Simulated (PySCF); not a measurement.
## C₆ coefficients of unlike pairs at r2SCAN0

Calculated with PySCF 2.14 from the dipole response of each species, C₆(A,B) = (3/π) ∫ α_A(iu) α_B(iu) du, in atomic units, from isotropic polarisabilities. For ions this is the dispersion term alone; charge-induced terms of lower order in 1/R come first.

```csv
species,configuration,basis,relativity,α (bohr³),C₆ (like pair)
Ag⁺,[Kr] 4d10 (1S),"x2c-TZVPPall with one added diffuse shell each of s, p, d, f type (9s7p7d3f1g)",spin-free X2C,9.689,58.23
Ag³⁺,[Kr] 4d8 (3F),"x2c-TZVPPall with one added diffuse shell each of s, p, d, f type (9s7p7d3f1g)",spin-free X2C,3.858,17.42
At,[Xe] 4f14 5d10 6s2 6p5 (2P),"aug-cc-pVTZ-PP with one added diffuse shell each of d, f type with ECP60MDF (6s5p5d3f)",core potential,39.33,488.7
Mn²⁺,[Ar] 3d5 (6S),aug-cc-pVDZ-DK (7s6p4d2f),spin-free X2C,3.691,10.53
```

(1) Estimate C₆ for Mn²⁺ with Ag³⁺.

No spin-orbit coupling is included.

The other pairs:

```csv
pair,C₆
"At, Ag³⁺",78.20
"Ag³⁺, Ag⁺",30.97
"Mn²⁺, At",65.27
"At, Ag⁺",159.6
"Mn²⁺, Ag⁺",24.62
```

Results:

(1) The integral gives 13.43. The combination rule 2 C_A C_B / (C_A α_B/α_A + C_B α_A/α_B) gives 13.26 and the geometric mean 13.55.
